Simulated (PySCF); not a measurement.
Co(Cp)(CO)2 (C7H5CoO2), SMILES [C-](->[Co+]<-[C-]#[O+])#[O+].c1cc[cH-]c1 (of its parts, which are bonded in the computed structure), neutral, multiplicity 1.

Geometry optimised at r2SCAN-D4/def2-SVP. The spin state was assumed, not searched. The isomer is the one that the SMILES or the coordinates give; other isomers of the formula were not compared.

Two levels are set side by side: PBE/def2-SVP (PySCF) and PBE0/def2-SVP (PySCF). Same geometry, gas phase. Differences are taken from unrounded values.

```
quantity                      PBE0
---------------------------  -----
orbital gap (eV)              5.15
highest occupied level (eV)  -6.02
lowest empty level (eV)      -0.87
dipole moment (D)             2.43
mean polarisability (bohr³)   93.5
```

### Question
What does PBE give, and how far is it from PBE0? (The exact figures need the calculation; the answer reports its results.)

### Answer

| quantity | PBE | PBE minus PBE0 |
|---|---|---|
| orbital gap (eV) | 2.60 | -2.55 |
| highest occupied level (eV) | -4.92 | 1.10 |
| lowest empty level (eV) | -2.31 | -1.45 |
| dipole moment (D) | 2.74 | 0.32 |
| mean polarisability (bohr³) | 95.1 | 1.6 |

Without exact exchange PBE keeps part of each electron's self-repulsion, which lifts occupied levels and narrows the gap. Differences between two approximate levels are no errors against the true value.

Rough cost on one machine, each run with all the roots and properties that it gave: PBE0 against PBE within a factor of 2.
